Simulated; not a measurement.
The gradient vanishes at this geometry of FH5O2Si2, reached from a start meant as FH5O2Si2.

```xyz
10

O     -1.8893     0.1493     0.6335
Si    -0.2662    -0.7845     1.4749
Si     1.0527     0.3732    -0.1752
O      1.9289    -0.5496    -1.2443
F     -0.1530     1.2032    -1.0212
H     -2.2651     0.7688     1.2841
H     -1.5276     0.6881    -0.1232
H     -0.4237    -1.9017     0.4288
H      2.0038     1.4737     0.1697
H      1.5393    -1.4206    -1.4271
```
Charge 0, spin multiplicity 1.

Problem. Minimum or saddle, according to PBE/def2-TZVP, restricted?

Solution. Minimum. Harmonic wavenumbers (cm⁻¹): 66, 153, 224, 260, 281, 350, 357, 379, 404, 565, 607, 672, 747, 768, 796, 838, 881, 905, 1578, 1950, 2158, 3286, 3718, 3734. Another start of this set ends 44.8 kcal/mol lower at this level (the intended structure, SMILES O[SiH2][Si@H](O)F; C1).
